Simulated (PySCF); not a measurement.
**Question.** Write Cartesian coordinates for `C=Cc1ccc(F)c[n+]1[O-]` as optimised with GFN2-xTB.

**Answer.** 
```xyz
16
C7H6FNO angstrom
C      2.8370    0.1783   -0.0127
C      1.7724   -0.5338   -0.3658
C      0.3833   -0.1934   -0.1231
C     -0.0433    0.9545    0.5291
C     -1.3819    1.2295    0.7336
C     -2.2869    0.2967    0.2527
F     -3.6049    0.4894    0.4114
C     -1.8621   -0.8404   -0.3939
N     -0.5486   -1.0950   -0.5861
O     -0.2035   -2.1426   -1.1798
H      2.7714    1.1172    0.5107
H      3.8299   -0.1657   -0.2424
H      1.8944   -1.4724   -0.8909
H      0.7012    1.6478    0.8836
H     -1.7175    2.1187    1.2387
H     -2.5485   -1.5798   -0.7767
```

Any rigid rotation of these coordinates is as good. Atoms count from 1 in this order. Of the pairs four or more bonds apart, O10···H13 is among the closest relative to their van der Waals radii: 2.22 Å, 82 % of the sum of Bondi's values. N9 (N-oxide nitrogen) is planar (angles 121.4°, 119.5° and 119.1°, sum 360.0°, 0.00 Å off the plane of its three neighbours). The 2 C–N bonds span 1.352 Å (C8–N9, aromatic) to 1.377 Å (C3–N9, aromatic), a spread of 0.025 Å. The 6 C–C bonds span 1.329 Å (C1=C2, drawn double) to 1.451 Å (C2–C3, drawn single), a spread of 0.122 Å.

Bonds between heavy atoms (Å): C1=C2 1.329, C2–C3 1.451, C3–C4 1.388, C4–C5 1.382, C5–C6 1.386, C6–F7 1.341, C6–C8 1.375, C8–N9 1.352, N9–O10 1.253, C3–N9 1.377.

Structure optimised with GFN2-xTB, isolated species.

Point group: Cs (every atom within 0.08 Å of its image). Whether it is a minimum is left open (no frequencies). The numbers are those of one conformer (C1–C2–C3–C4 0°).

The numbers are calculated, not measured.

The PBE0/pcSseg-1 NMR shielding run behind this (16 atoms in its input) took 2.1 min on one thread (processor not recorded).
